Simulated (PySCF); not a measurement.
Isomers of C3H4O. Gas-phase values, no solvent. One relaxed conformer stands for each flexible species; it need not be the lowest. Strings in code marks are SMILES.

The vertical ionisation energy (Delta-SCF) from two functionals at the same geometries (M06-2X/def2-TZVP), both in PySCF: PBE-D3(BJ)/def2-TZVP and M06-2X/def2-TZVP. Delta-SCF ions had no search for a lower state. 

```tsv
species	PBE-D3(BJ)/def2-TZVP (eV)	M06-2X/def2-TZVP (eV)
`C#CCO`	9.86	10.63
`C#COC`	9.35	9.71
`C(=CO)=C`	8.82	9.13
`CC#CO`	9.03	9.44
`OC1=CC1` (H–O–C–C torsion 180°)	8.80	9.13
`C1=CC1O` (H–O–C–C torsion 97°)	9.67	10.15
```

Over these rows, drawn at random from the members with no instability flagged (it was tested for open shells, ions and some series alone), PBE minus M06-2X: mean -0.44 eV, from -0.77 eV to -0.31 eV.
